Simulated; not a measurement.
The gradient vanishes at this geometry of [ReO2H2]+.

```xyz
5

Re    -0.0866    -0.0866     0.6072
H      1.3635     0.1484    -0.1512
H      0.1484     1.3635    -0.1512
O     -1.6032     0.1778    -0.1525
O      0.1778    -1.6032    -0.1525
```
Charge +1, spin multiplicity 1.

A frequency calculation with PBE/def2-TZVP with def2 ECPs, restricted follows. What does it show?

First-order saddle, 788i cm⁻¹. Harmonic wavenumbers (cm⁻¹): 788i, 446, 796, 814, 959, 986 (the lowest ones). The lowest imaginary mode moves mainly H2, H3. Stepping along it and relaxing lowers the energy by 226.7 kJ/mol: the bonds are kept, in a shape that is four-coordinate with largest angles of 115° and 115° (that point against this one: sorted bond angles differing by up to 21°), and the point group is then Cs (minimum). Another start of this set ends 78.1 kJ/mol lower than the final point (four-coordinate with largest angles of 124° and 109°; that end, C2v, against the Cs minimum: H–Re 1.68 against 1.63/1.68 Å; H–Re–H angles differing by 64°). Spin–orbit coupling is left out, which matters for heavy atoms.
